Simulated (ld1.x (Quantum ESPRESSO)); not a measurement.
**Transferability test, PAW potential for holmium (Ho)**

```json
{"Element": "Ho (Z = 67)", "Generator": "ld1.x (Quantum ESPRESSO) 7.5", "Type": "PAW", "Functional": "PBE", "Relativity": "fully relativistic", "Frozen core": "[Kr] 4d10 4f10", "Valence charge": "11", "Reference configuration": "5s2 5p6 5d1 6s2 6p0", "Partial waves": "5s (bound): rcut 1.70, rcutus 2.10 bohr; 6s (bound): rcut 1.70, rcutus 2.10 bohr; 5p (bound): rcut 2.10, rcutus 2.40 bohr; 6p (bound, empty): rcut 2.10, rcutus 2.40 bohr; 5d (bound): rcut 1.75, rcutus 2.30 bohr; 5d channel at 0.25 Ry: rcut 1.75, rcutus 2.30 bohr", "Local potential": "all-electron potential smoothed inside 1.60 bohr (lloc = -1)", "Core correction": "Bessel-smoothed model core inside 0.95 bohr", "Augmentation charge": "BESSEL, radius 1.40 bohr"}
```

Open shells are filled in proportion to 2j + 1 (rel_dist='average').

Energies are relative to the spin-unpolarised reference configuration 5s2 5p6 5d1 6s2 6p0; without spin polarisation the order of configurations can differ from experiment. Not all tests gave a result: test run stopped at test 7 of 7 (negative rho). The frozen-core shift is the all-electron ΔE with the core orbitals held at their reference shape minus the fully relaxed ΔE.

```
valence configuration  charge  ΔE all-electron (eV)  error AE − PS (meV)  frozen-core shift (meV)
  5s2 5p6 5d1 6s1 6p0      +1                 6.943                 -2.0                     +2.4
  5s2 5p6 5d1 6s0 6p0      +2                19.539                  -15                      +18
  5s2 5p6 5d0 6s0 6p0      +3                39.467                 -130                     +146
  5s2 5p6 5d0 6s2 6p1       0                 1.441                  -15                      +18
  5s2 5p6 5d1 6s1 6p1       0                 3.077                 +0.9                     +1.0
5s2 5p6 5d1 6s1.5 6p0    +0.5                 2.805                 -0.2                     +0.4
```

Levels in the configuration 5s2 5p6 5d0 6s0 6p0:

| level | all-electron (eV) | pseudo (eV) |
| --- | --- | --- |
| 5s j=1/2 | -80.006 | -80.401 |
| 5p j=1/2 | -58.376 | -58.728 |
| 5p j=3/2 | -52.868 | -53.192 |

The ghost test of this file was not conclusive.

The run behind this needed 4.1 s on one thread (processor not recorded).
